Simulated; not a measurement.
Results of a calculation; reference values are marked as such.
Species: the caesium ion Cs+. Configuration: [Kr] 4d10 5s1.75 5p6 6p0.25 (fractional occupations, a model configuration). Code: a radial shooting solver on a logarithmic mesh with Libxc functionals. Model: scalar-relativistic Kohn-Sham, PBE, spin-polarised, spherical densities, point nucleus; open shells are filled with parallel spins first (spin-orbit coupling, left out, can overturn this in heavy ions).

Local quantities along the radius. ELF = 1/(1 + alpha^2) is the electron localisation function; alpha = (tau - tau_W)/tau_unif compares the Pauli kinetic energy density with that of the uniform gas (summed over spins); r v_xc is r times the local exchange-correlation potential of spin up (hartree bohr); -r V(r) is the screened charge that the Kohn-Sham potential of spin up presents (atomic units). tau is taken from the large components.

r (bohr)    ELF    alpha   r v_xc  -r V(r)
0.001074  0.999  0.02363  -0.1074    54.74
0.001467  0.999  0.02401  -0.1221    54.62
0.00202   0.999  0.02530  -0.1444    54.46
0.00276   0.999  0.02779  -0.1742    54.24
0.003801  0.999  0.03237  -0.2139    53.93
0.005234  0.998  0.04050  -0.2632    53.51
0.00715   0.997  0.05509  -0.3198    52.96
0.009847  0.993  0.08500  -0.3834    52.20
0.01345   0.978   0.1500  -0.4441    51.24
0.01853   0.908   0.3175  -0.4951    49.94
0.02531   0.652   0.7309  -0.5263    48.33
0.03485   0.345    1.377  -0.5466    46.25
0.04762   0.396    1.234  -0.6264    43.77
0.06557   0.679   0.6880  -0.7936    40.73
0.0903    0.730   0.6082  -0.8945    37.12
0.1234    0.437    1.135  -0.8862    33.08
0.1699    0.386    1.260  -0.9573    28.57
0.2321    0.717   0.6276   -1.185    24.07
0.3196    0.666   0.7084   -1.156    19.49
0.4367    0.194    2.036  -0.9174    15.21
0.6014    0.649   0.7349   -1.205    11.42
0.8215    0.726   0.6150   -1.261    8.101
1.131     0.314    1.477   -1.019    5.470
1.558     0.471    1.059   -1.019    3.784
2.129     0.805   0.4916   -1.024    2.720
2.931     0.591   0.8320  -0.7521    1.972
4.005     0.035    5.232  -0.5570    1.642
5.515     0.031    5.551  -0.4050    1.438
7.534     0.085    3.277  -0.3571    1.366
10.38     0.019    7.263  -0.3353    1.336
14.17     0.001    41.03  -0.1617    1.162

On this mesh the ELF has minima near r = 0.041, 0.14, 0.44, 1.3, 4.7 bohr, which separate the shells, and maxima near 0.077 (0.75), 0.27 (0.76), 0.71 (0.77), 2.1 (0.81).

Self-consistent cycle (total energy in hartree, residual of the potential): 1: -7785.937615, 3e+00; 2: -7786.356743, 2e+00; 3: -7786.513252, 4e-01; 4: -7786.524711, 1e-02; 5: -7786.525133, 8e-03; 6: -7786.525413, 8e-04; 7: -7786.525385, 3e-04; 8: -7786.525385, 4e-05; 9: -7786.525385, 7e-06; 10: -7786.525385, 3e-06; 11: -7786.525385, 1e-07; 12: -7786.525385, 1e-08; 13: -7786.525385, 1e-09.

The calculation behind this took 0.34 s (wall time) on one thread of Arm Neoverse N1. The host was shared, so the time is rough.
